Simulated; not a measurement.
Computed with an electronic-structure code on PBE0-D4/def2-TZVP structures; ΔE is electronic, products minus reactants. CBS: MP2 limit from def2 TZ/QZ plus the TZ coupled-cluster correction, frozen cores. This one scheme is used for every species. DFT in def2-TZVPP. B3LYP here is the variant with VWN-RPA as its local correlation; programs differ in this. For Br outer-core shells are correlated without core-valence functions, which leaves a few kJ/mol of doubt a bond. Scalar relativity is left out up to krypton. One conformer a species, not always the lowest.

Reaction (formal exchange of groups at a C–F bond): `FC([SiH3])Br` + `CF` → `FCC([SiH3])Br` + H–F

CCSD(T)/CBS gives -0.84 eV.

Task: Another level gave -0.81 eV. Which?
A. SCS-MP2/def2-TZVPP
B. B3LYP/def2-TZVPP
C. HF/def2-TZVPP
D. r2SCAN-D4/def2-TZVPP

Result: A. SCS-MP2/def2-TZVPP -0.81, B3LYP -0.52, HF/def2-TZVPP -0.57, r2SCAN-D4 -0.64 eV.

Largest T1 diagnostic among the species: 0.010.

From PBE to PBE0 (25 % exact exchange), in def2-TZVPP and without D4, ΔE moves by −0.09 eV. In def2-TZVPP, CCSD(T) changes the Hartree–Fock value by −0.24 eV (the triples alone add −0.02 eV) and MP2 changes it by −0.35 eV. The D4 term adds −0.10 eV with B3LYP and −0.06 eV with PBE0; it sums over pairs of atoms, weighted by their polarisabilities, and B3LYP, whose exchange is more repulsive, gets the larger term.

CCSD(T)/CBS has its own doubt, a few kJ/mol and more with outer-core shells, so smaller differences from it don't rank the levels.

Wall-clock times of runs on species here (2 to 11 atoms): PBE0-D4/def2-TZVPP single point (4 runs), 0.15 to 9 s each on 2 to 4 threads; PBE0-D4/def2-TZVP relaxation (4 runs), 0.76 to 22 s each on 2 to 4 threads, plus one NVIDIA H100 GPU for one of the runs. They ran on AMD EPYC 7R13 or Arm Neoverse V1 (where recorded). Some hosts and some GPUs were shared with other jobs. The program was a development build.
